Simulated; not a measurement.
Basis-set extrapolation for C2H7ClOSi, SMILES `CO[SiH2]CCl` (PBE0-D4/def2-TZVP geometry, frozen core). Multiplicity 1, RHF reference.

```json
{"": "HF", "def2-TZVPP": "-903.231629", "def2-QZVPP": "-903.261310"}
{"": "MP2 correlation", "def2-TZVPP": "-0.897683", "def2-QZVPP": "-0.968422"}
{"": "CCSD(T) correlation", "def2-TZVPP": "-0.990796", "def2-QZVPP": "not run"}
```

Energies in hartree. Use E(X) = E(∞) + A·exp(−7.88·√X) for Hartree–Fock and E(X) = E(∞) + B·X^(−2.97) for correlation, with X = 3 and 4, and add CCSD(T) minus MP2 of the smaller set to the MP2 limit.

Task: What is the CCSD(T) energy at the basis-set limit?

Result: HF limit: -903.261310 + (-0.029681) × 0.13774 = -903.26540. MP2 limit: -0.968422 + (-0.070739) × 0.74074 = -1.02082. Higher-order term: -0.990796 − (-0.897683) = -0.09311. Total: -904.37933 hartree, 4.27 eV below CCSD(T)/def2-TZVPP.

Wall times of runs on this molecule (12 atoms): PBE0-D4/def2-TZVPP single point, 3.3 s; CCSD(T)/def2-TZVPP single point, 3.3 min. They ran on 4 threads of Arm Neoverse V2. The hosts were shared, and the program was a development build.
